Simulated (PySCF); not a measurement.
These 4 structures share the formula C5H10O3Si. Computed with PBE0-D3(BJ)/def2-SVP geometry optimisation, gas phase (PySCF). Energies are electronic, without zero-point or thermal terms, for one conformer each. No frequencies were run at this level. Point groups hold within 0.08 Å.

**Question.** Order them by energy at this level, lowest first, and give relative energies in kJ/mol.
A. `[CH3:1][C:2](=[O:3])[O:4][Si@@H:5]1[CH2:6][CH2:7][CH2:8][O:9]1` with C1–C2–O4–Si5 -178°, C2–O4–Si5–C6 -71°, O4–Si5–C6–C7 -123°, Si5–C6–C7–C8 31°, C6–C7–C8–O9 -40°, C7–C8–O9–Si5 30°
B. `[CH:1]#[C:2][Si@@H:3]([O:4][CH3:5])[O:6][CH2:7][O:8][CH3:9]` with C2–Si3–O4–C5 -35°, C2–Si3–O6–C7 -39°, Si3–O6–C7–O8 -51°, O6–C7–O8–C9 -68°
C. `[CH3:1][C:2]#[C:3][Si:4]([OH:5])([OH:6])[O:7][CH2:8][CH3:9]` with C3–Si4–O5–H 52°, C3–Si4–O6–H 65°, C3–Si4–O7–C8 53°, Si4–O7–C8–C9 -165°
D. `[CH2:1]=[CH:2][Si:3]1([O:4][CH3:5])[O:6][CH2:7][CH2:8][O:9]1` with C1–C2–Si3–O4 -124°, C2–Si3–O4–C5 39°, C2–Si3–O6–C7 -129°, Si3–O6–C7–C8 27°, O6–C7–C8–O9 -32°, C7–C8–O9–Si3 23°

**Answer.** A (0.0), C (63.5), D (77.3), B (330.0).

As drawn, the lowest has a C=O bond and a C(=O)–O unit, which the highest lacks; the highest has a C≡C bond, which the lowest lacks.

```csv
SMILES,E (Eh),E rel (kJ/mol),dipole (D),point group,"A, B, C (MHz)"
CC(=O)O[Si@@H]1CCCO1,-710.83828,0.0,1.65,C1,"3301, 836.0, 759.8"
CC#C[Si](O)(O)OCC,-710.81409,63.5,3.47,C1,"1428, 889.8, 652.4"
C=C[Si]1(OC)OCCO1,-710.80884,77.3,1.25,C1,"1832, 1252, 957.7"
C#C[Si@@H](OC)OCOC,-710.71259,330.0,1.30,C1,"1617, 1105, 880.3"
```

**Question.** How do the relative energies change in single points at PBE0/pcSseg-1 (no added dispersion term) on the same geometries?

**Answer.** 
```
              SMILES  PBE0-D3(BJ)/def2-SVP (kJ/mol)  PBE0/pcSseg-1 (kJ/mol)  shift
CC(=O)O[Si@@H]1CCCO1                            0.0                     0.0    0.0
   CC#C[Si](O)(O)OCC                           63.5                    39.3  -24.2
   C=C[Si]1(OC)OCCO1                           77.3                    71.0   -6.3
  C#C[Si@@H](OC)OCOC                          330.0                   313.0  -17.0
```

Each column counts from its own lowest isomer. The order is unchanged; the largest shift is 24.2 kJ/mol.

**Question.** As an exercise, what shares would exp(−E/RT) give at 2000 K from these electronic energies alone (no entropy, no degeneracies)?

**Answer.** RT = 16.629 kJ/mol: CC(=O)O[Si@@H]1CCCO1 96.9 %, CC#C[Si](O)(O)OCC 2.1 %, C=C[Si]1(OC)OCCO1 0.9 %, C#C[Si@@H](OC)OCOC under 0.1 %.

Wall times with 19 atoms in the input: PBE0/pcSseg-1 NMR shielding (4 runs), 35 to 50 s each; PBE0-D3(BJ)/def2-SVP geometry optimisation (4 runs), 3.6 to 5.5 min each. They ran on one thread of Arm Neoverse V1 or Arm Neoverse V2. This isn't a like-for-like benchmark. The hosts were shared with other jobs, which can slow a run.
